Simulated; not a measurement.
Values are calculated unless marked as measured or tabulated.
Ionisation ladder of ytterbium, from Yb55+ to Yb57+. Each ion is in the ground configuration listed by NIST, and IE = E(next ion) - E(this ion). Level of theory: scalar-relativistic Kohn-Sham, r2SCAN, spin-polarised, spherical densities, finite nucleus; open shells are filled with parallel spins first (spin-orbit coupling, left out, can overturn this in heavy ions); meta-GGA in the generalised Kohn-Sham scheme; Fermi nuclear charge, rms radius 5.3108 fm (a radial shooting solver on a logarithmic mesh with Libxc functionals).

[
 {"species": "Yb55+", "configuration": "[Ne] 3s2 3p3", "E (hartree)": "-10849.8936", "IE, Delta-SCF (eV)": "5446.5", "-e(HOMO) (eV)": "5392.5", "HOMO": "3p up", "<r> HOMO (bohr)": "0.195", "IE, NIST (eV)": "5339", "kind": "theory", "error (eV)": "+107.5"},
 {"species": "Yb56+", "configuration": "[Ne] 3s2 3p2", "E (hartree)": "-10649.7400", "IE, Delta-SCF (eV)": "5558.0", "-e(HOMO) (eV)": "5504.5", "HOMO": "3p up", "<r> HOMO (bohr)": "0.194", "IE, NIST (eV)": "5731", "kind": "theory", "error (eV)": "-173.0"},
 {"species": "Yb57+", "configuration": "[Ne] 3s2 3p1", "E (hartree)": "-10445.4887", "IE, Delta-SCF (eV)": "5667.0", "-e(HOMO) (eV)": "5615.1", "HOMO": "3p up", "<r> HOMO (bohr)": "0.193", "IE, NIST (eV)": "5860", "kind": "theory", "error (eV)": "-193.0"}
]

Reference values: NIST Atomic Spectra Database (exp. = measured, semi-emp. = semi-empirical, theory = theoretical value adopted there). The ionisation energy per charge of the ion left behind rises most, in proportion, at Yb56+ ([Ne] 3s2 3p2), from 97.258 to 97.508 eV. Open shells are spherical and high-spin; term and fine-structure splittings are not resolved. Spin-orbit splitting is averaged out at the scalar-relativistic level.

Time and hardware: 4 timed runs behind this needed 0.11 to 5.3 s of wall time each, on one thread (processor not recorded).
